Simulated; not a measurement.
Input:

Input:
```yaml
crystal:
  periodic: [false, false, false]
  atoms:
    - {symbol: Na, position_ang: [-0.00000000, -0.00000000, -2.00393820]}
    - {symbol: Na, position_ang: [0.00000000, 0.00000000, 2.00393820]}
basis:
  gaussian:
    orbitals: def2-TZVPD
hamiltonian:
  xc: {name: HSE06}
total_charge: 1
magnetization: {spin_polarized: true, initial_magnetization: 1}
output: {forces: true}
```

Problem. Which total energy does the run end on?

Solution. -324.18425 Eh (HSE06/def2-TZVPD). The basis has 70 functions.
